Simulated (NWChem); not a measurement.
```tsv
	SMILES	formula	geometry optimised at
A	N[Te]Br	NH2TeBr	PBE0/def2-SVP
B	[OH][Cd][OH]	CdH2O2	PBE0/def2-SVP
C	[TeH][BiH2]	BiH3Te	PBE0/def2-SVP
D	[Ga]([CH3])([F])[Br]	CH3BrFGa	PBE0/def2-SVP
```

Task: Rank by static isotropic polarisability, lowest first, as NWChem gives it at BHandHLYP/def2-SVPD; def2 core potentials past Kr. Flexible species stand in one conformer each, which need not be the lowest.

Result: B (35.6 bohr³), D (58.8 bohr³), A (73.0 bohr³), C (97.7 bohr³)
